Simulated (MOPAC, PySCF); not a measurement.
[Cu(C2H4)(CN)], neutral singlet in the gas phase. 

Cartesian coordinates (Å):
```xyz
9

Cu     0.0361    -0.0224     0.0024
C     -1.9874     0.2975     0.2474
C     -1.6401    -0.9077     0.8197
H     -2.0545     1.2150     0.8465
H     -2.3873     0.3496    -0.7737
H     -1.7520    -1.8524     0.2719
H     -1.4193    -0.9872     1.8921
C      1.8111     0.2482    -0.5075
N      2.9296     0.4175    -0.8274
```
Charge 0, multiplicity 1.

All levels are single points at this geometry (TPSS-D3(BJ)/def2-SVP); Pople sets use spherical d functions. Orbital energies aren't observables, and empty levels follow the basis.

```tsv
level	HOMO (eV)	LUMO (eV)	gap (eV)	dipole (D)	vertical IE, Delta-SCF (eV)
B3LYP-D3(BJ)/def2-TZVP in PySCF	-7.83	-2.78	5.05	8.56	–
PBE-D3(BJ)/def2-TZVP in PySCF	-6.58	-3.48	3.10	8.04	–
TPSSh-D3(BJ)/def2-TZVP in PySCF	-7.15	-2.96	4.19	8.37	–
B3LYP/3-21G in PySCF	-6.08	-2.00	4.08	6.14	–
B3LYP/LANL2DZ in PySCF	-7.74	-2.77	4.96	8.62	–
BP86/6-31G* (LANL2DZ on Cu) in PySCF	-6.52	-3.37	3.15	7.89	–
M06-2X/6-31G* (LANL2DZ on Cu) in PySCF	-9.09	-1.57	7.52	8.87	–
PBE/6-31G* (LANL2DZ on Cu) in PySCF	-6.39	-3.27	3.11	7.84	9.74
SVWN5/6-31G* (LANL2DZ on Cu) in PySCF	-6.62	-3.52	3.10	7.86	–
HF/3-21G in PySCF	-10.17	-0.01	10.16	7.77	–
HF/STO-3G in PySCF	-5.38	2.57	7.95	4.58	–
PM6 in MOPAC	-9.66	-0.49	9.17	7.97	–
PM7 in MOPAC	-9.77	-1.70	8.07	10.48	–
```
